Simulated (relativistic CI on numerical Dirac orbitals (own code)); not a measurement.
**Sensitivity of the levels of Sg48+ to α and to the nuclear radius**

Computed by Dirac-Coulomb-Breit CI, KLI orbitals optimised for each configuration, derivatives by finite differences, unscaled Slater integrals, QED left out (own radial code, finite nucleus).

CI space (outside the closed core [Ar] 3d10 4s2): 4p⁶4d¹⁰4f¹², 4p⁶4d⁹4f¹³, 4p⁶4d¹⁰4f¹¹5s, 4p⁶4d⁸4f¹⁴, 4p⁶4d¹⁰4f¹⁰5s², 4p⁶4d¹⁰4f¹¹5p, 4p⁵4d¹⁰4f¹³, 4p⁶4d¹⁰4f¹¹5d. Levels of other configurations are missing.

With x = (α/α₀)² − 1 an excitation energy changes as ω = ω₀ + qx; K = 2q/ω₀ is the relative enhancement. Terms are leading LS components, so labels can repeat. The field-shift factor is F = δν/δ⟨r²⟩ for the transition from the lowest level.

Lowest level 4p⁶4d¹⁰4f¹² ³H6.

| Level | ω₀ (cm⁻¹) | q (cm⁻¹) | K | F (GHz/fm²) |
| --- | --- | --- | --- | --- |
| 4p⁶4d¹⁰4f¹² ³F4 | 15270 | -969.5 | -0.127 | 0.45 |
| 4p⁶4d¹⁰4f¹² ¹D2 | 76122 | 3140 | 0.0825 | 4.43 |
| 4p⁶4d¹⁰4f¹² ³P0 | 174901 | 10950 | 0.125 | 11.7 |
| 4p⁶4d¹⁰4f¹² ³H5 | 216513 | 205900 | 1.9 | 55.3 |
| 4p⁶4d¹⁰4f¹² ¹G4 | 236284 | 206900 | 1.75 | 56.4 |
| 4p⁶4d¹⁰4f¹² ³F3 | 241836 | 208000 | 1.72 | 56.9 |
| 4p⁶4d¹⁰4f¹² ³P2 | 295698 | 209300 | 1.42 | 60.1 |
| 4p⁶4d¹⁰4f¹² ¹I6 | 308729 | 199100 | 1.29 | 59 |
| 4p⁶4d¹⁰4f¹² ³P1 | 332391 | 210300 | 1.27 | 62 |
| 4p⁶4d¹⁰4f¹² ³H4 | 450312 | 413800 | 1.84 | 112 |
| 4p⁶4d¹⁰4f¹² ¹D2 | 502735 | 411700 | 1.64 | 114 |
| 4p⁶4d¹⁰4f¹² ¹S0 | 630059 | 408300 | 1.3 | 121 |
| 4p⁶4d¹⁰4f¹¹5s ⁵I°8 | 3020735 | -3.741e+06 | -2.48 | 19400 |
| 4p⁶4d¹⁰4f¹¹5s ³I°7 | 3043097 | -3.729e+06 | -2.45 | 19400 |
| 4p⁶4d¹⁰4f¹¹5s ³G°5 | 3071878 | -3.74e+06 | -2.44 | 19400 |
| 4p⁶4d¹⁰4f¹¹5s ³F°4 | 3084480 | -3.732e+06 | -2.42 | 19400 |
| 4p⁶4d¹⁰4f¹¹5s ³H°6 | 3089986 | -3.738e+06 | -2.42 | 19400 |
| 4p⁶4d¹⁰4f¹¹5s ³G°5 | 3104494 | -3.728e+06 | -2.4 | 19400 |
| 4p⁶4d¹⁰4f¹¹5s ³P°2 | 3106736 | -3.735e+06 | -2.4 | 19400 |
| 4p⁶4d¹⁰4f¹¹5s ³D°1 | 3112755 | -3.733e+06 | -2.4 | 19400 |
| 4p⁶4d¹⁰4f¹¹5s ³D°3 | 3161475 | -3.729e+06 | -2.36 | 19400 |
| 4p⁶4d¹⁰4f¹¹5s ³D°2 | 3169511 | -3.724e+06 | -2.35 | 19400 |
| 4p⁶4d¹⁰4f¹¹5s ³F°4 | 3192120 | -3.724e+06 | -2.33 | 19400 |

At this charge energies of transitions that change n are usually good to better than 1 %, and those within a shell (Δn = 0) to a few per cent.
